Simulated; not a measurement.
Reactions of CH3ClOSn (`C[O][Sn][Cl]`).

Gas-phase electronic energies from the program, PBE0-D4/def2-TZVP geometries. CBS: MP2 limit from def2 TZ/QZ plus the TZ coupled-cluster correction, frozen cores. This one scheme is used for every species. Functionals use def2-TZVPP. def2 core potentials past Kr. For Br, In, Mo, Sn outer-core shells are correlated without core-valence functions, which leaves a few kJ/mol of doubt a bond. Scalar relativity is left out up to krypton. One conformer a species, not always the lowest.

```
                                                                                         reaction  r2SCAN-D4 (kJ/mol)
                                              `C[O][Sn][Cl]` + `C=CSC` → `C[S][Sn][Cl]` + `C=COC`                 -20
                                `C[O][Sn][Cl]` + `C[SiH](N)BF` → `C[O][Sn][CH3]` + `N[SiH](Cl)BF`                  64
      `C[O][Sn][Cl]` + `CC1=CC(C)=[O+][B-](O)(F)O1` → `CC1=CC(C)=[O+][Sn-]([Cl])[O]1` + `COB(O)F`                 -78
                                          `C[O][Sn][Cl]` + `CBN(C)C` → `C[N](C)[Sn][Cl]` + `CBOC`                  18
                        `C[O][Sn][Cl]` + `CC(C)[O][Zn][Cl]` → `CC(C)[O][Sn][Cl]` + `C[O][Zn][Cl]`                  14
                  `C[O][Sn][Cl]` + `[CH3][In]([OH])[Br]` → `C[O][Sn][OH]` + `[CH3][In]([Cl])[Br]`                 -10
                      `C[O][Sn][Cl]` + `[OH][Al]([F])[SH]` → `C[O][Al]([F])[SH]` + `[OH][Sn][Cl]`                  14
                              `C[O][Sn][Cl]` + `CS[SiH](Cl)Cl` → `C[O][Sn][S]C` + `Cl[SiH](Cl)Cl`                  30
                                                    `C[O][Sn][Cl]` + HCl → `[Cl][Sn][Cl]` + CH₃OH                 -57
`C[O][Sn][Cl]` + `[OH][Mo]([F])([F])(=[S])[Cl]` → `C[O][Sn][F]` + `[OH][Mo]([F])(=[S])([Cl])[Cl]`                  43
```

Give the CCSD(T)/CBS values in the same order. (Estimate.)

The calculation gave: -13, 61, -86, 18, 10, -9, 15, 30, -54, 29 kJ/mol.

Largest T1 diagnostic: 0.024, for `[OH][Mo]([F])([F])(=[S])[Cl]`.

Wall times of runs on species here (2 to 18 atoms): PBE0-D4/def2-TZVPP single point (31 runs), 0.2 to 13 s each on 2 to 8 threads, plus one NVIDIA H100 GPU for 4 of the runs; PBE0-D4/def2-TZVP vibrational analysis (24 runs), 1.5 s to 8.4 min each on 2 to 8 threads, plus one NVIDIA H100 GPU for 4 of the runs. They ran on various AMD EPYC, Arm Neoverse and Intel Xeon processors (where recorded). Some hosts and some GPUs were shared with other jobs. The program was a development build.
